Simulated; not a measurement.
Ionisation ladder of magnesium, from Mg I to Mg X. Each ion is in the ground configuration listed by NIST, and IE = E(next ion) - E(this ion). Calculated with a radial shooting solver on a logarithmic mesh with Libxc functionals: non-relativistic Kohn-Sham, LDA (Slater exchange, Perdew-Wang correlation), spin-polarised, spherical densities, point nucleus; open shells are filled with parallel spins first.

\begin{tabular}{lrrrrrrr}
species & configuration & E (hartree) & IE, Delta-SCF (eV) & <r> HOMO (bohr) & IE, NIST (eV) & kind & error (eV) \\ \hline
Mg I & [Ne] 3s2 & -199.13529 & 7.726 & 3.14 & 7.646 & exp. & +0.079 \\
Mg II & [Ne] 3s1 & -198.85138 & 15.349 & 2.75 & 15.035 & exp. & +0.313 \\
Mg III & [Ne] & -198.28733 & 80.624 & 0.684 & 80.144 & exp. & +0.480 \\
Mg IV & [He] 2s2 2p5 & -195.32445 & 109.83 & 0.646 & 109.27 & semi-emp. & +0.6 \\
Mg V & [He] 2s2 2p4 & -191.28838 & 140.98 & 0.614 & 141.33 & semi-emp. & -0.4 \\
Mg VI & [He] 2s2 2p3 & -186.10749 & 187.23 & 0.570 & 186.8 & semi-emp. & +0.5 \\
Mg VII & [He] 2s2 2p2 & -179.22709 & 225.78 & 0.545 & 225.0 & semi-emp. & +0.8 \\
Mg VIII & [He] 2s2 2p1 & -170.92971 & 265.80 & 0.523 & 265.92 & semi-emp. & -0.1 \\
Mg IX & [He] 2s2 & -161.16158 & 324.27 & 0.574 & 327.99 & semi-emp. & -3.7 \\
Mg X & [He] 2s1 & -149.24484 & 366.00 & 0.559 & 367.49 & theory & -1.5 \\
\end{tabular}

Reference values: NIST Atomic Spectra Database (exp. = measured, semi-emp. = semi-empirical, theory = theoretical value adopted there). The ionisation energy per charge of the ion left behind rises most, in proportion, at Mg III ([Ne]), from 7.674 to 26.875 eV. Against the entries that are not theoretical the mean signed error is +0.4 % and the largest +2.1 %. Open shells are spherical and high-spin; term and fine-structure splittings are not resolved.

Timing: 11 timed runs behind this took 0.06 to 4.8 s of wall time each (median 0.09 s), on one thread (processor not recorded).
